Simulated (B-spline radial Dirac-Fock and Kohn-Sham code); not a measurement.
# Magnetic form factor of the 5d shell of Bk²⁴⁺

System: berkelium as Bk²⁴⁺ in the configuration [Xe] 4f14 5d5.

Level of theory: configuration-average Dirac-Fock orbitals; a radial B-spline solver. ⟨j_K⟩ is the integral of the 5d radial density with the spherical Bessel function j_K(4πsr), s = sin θ/λ.

| s (Å⁻¹) | ⟨j0⟩ | ⟨j2⟩ | ⟨j4⟩ |
| --- | --- | --- | --- |
| 0 | 1.0000 | 0.0000 | 0.0000 |
| 0.05 | 0.9898 | 0.0041 | 0.0000 |
| 0.1 | 0.9598 | 0.0160 | 0.0001 |
| 0.15 | 0.9114 | 0.0349 | 0.0004 |
| 0.2 | 0.8471 | 0.0594 | 0.0013 |
| 0.25 | 0.7699 | 0.0878 | 0.0031 |
| 0.3 | 0.6835 | 0.1182 | 0.0060 |
| 0.35 | 0.5916 | 0.1485 | 0.0105 |
| 0.4 | 0.4981 | 0.1769 | 0.0166 |
| 0.45 | 0.4063 | 0.2017 | 0.0245 |
| 0.5 | 0.3195 | 0.2215 | 0.0340 |
| 0.6 | 0.1701 | 0.2429 | 0.0571 |
| 0.7 | 0.0620 | 0.2387 | 0.0826 |
| 0.8 | -0.0030 | 0.2125 | 0.1064 |
| 0.9 | -0.0306 | 0.1718 | 0.1245 |
| 1 | -0.0311 | 0.1252 | 0.1340 |
| 1.1 | -0.0157 | 0.0804 | 0.1342 |
| 1.2 | 0.0060 | 0.0428 | 0.1256 |
| 1.4 | 0.0428 | -0.0021 | 0.0910 |
| 1.6 | 0.0549 | -0.0107 | 0.0501 |

Radial moments of the shell: ⟨r²⟩ = 0.5552, ⟨r⁴⟩ = 0.4302, ⟨r⁶⟩ = 0.4278 in powers of bohr.

Values without a named source are computed, but for edge energies of neutral atoms, which are taken from tables.
